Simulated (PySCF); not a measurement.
H8N2OSi2, SMILES N[Si@H](N[SiH3])O. Atoms are numbered in the order given.

```xyz
13

N     -1.3094     0.8182     0.9086
Si    -0.8442     0.0886    -0.5802
O     -0.7414     1.0598    -1.9377
N      0.7738    -0.4656    -0.3492
Si     1.5238    -0.8210     1.1860
H     -0.8063     1.6062     1.3047
H     -2.2549     0.7498     1.2683
H     -1.8846    -0.9515    -0.8260
H     -1.5737     1.2541    -2.3838
H      1.3630    -0.5268    -1.1756
H      0.7033    -1.7651     1.9976
H      2.8457    -1.4519     0.8954
H      1.7728     0.3920     2.0242
```
Charge 0, spin multiplicity 1.

Geometry: B3LYP-D3(BJ)/def2-SVP. The structure was generated by enumeration; whether it is a known compound was not checked. Other conformers were not sampled.

Computed with PySCF with HF/def2-TZVP.

ESP charges are fitted to the potential on shells at 1.4 to 2.0 van der Waals radii. Atomic charges (e):

```tsv
atom	ESP fit	IAO	meta-Löwdin
N1	-1.05	-0.91	-0.79
Si2	0.96	1.51	1.32
O3	-0.76	-0.86	-0.82
N4	-0.66	-1.05	-0.90
Si5	(withheld)	0.97	0.80
H6	(withheld)	0.27	0.23
H7	(withheld)	0.27	0.24
H8	(withheld)	-0.24	-0.20
H9	0.43	0.37	0.35
H10	(withheld)	0.28	0.25
H11	(withheld)	-0.19	-0.16
H12	(withheld)	-0.19	-0.15
H13	(withheld)	-0.21	-0.17
```

Question: Some entries are withheld; supply them. (The exact figures need the calculation; the answer reports its results.)

Answer: 
- Si5, ESP fit: 0.42
- H6, ESP fit: 0.41
- H7, ESP fit: 0.38
- H8, ESP fit: -0.18
- H10, ESP fit: 0.34
- H11, ESP fit: -0.10
- H12, ESP fit: -0.11
- H13, ESP fit: -0.09

Computed Mayer and Wiberg (Löwdin basis) orders of the bonds:
| bond | Mayer | Wiberg |
|---|---|---|
| N1–Si2 | 1.07 | 1.48 |
| Si2–O3 | 1.06 | 1.58 |
| Si2–N4 | 1.08 | 1.37 |
| N4–Si5 | 1.04 | 1.38 |
| N1–H6 | 0.91 | 0.96 |
| N1–H7 | 0.92 | 0.96 |
| Si2–H8 | 0.97 | 0.91 |
| O3–H9 | 0.87 | 1.03 |
| N4–H10 | 0.90 | 0.89 |
| Si5–H11 | 0.97 | 0.96 |
| Si5–H12 | 0.97 | 0.96 |
| Si5–H13 | 0.96 | 0.97 |
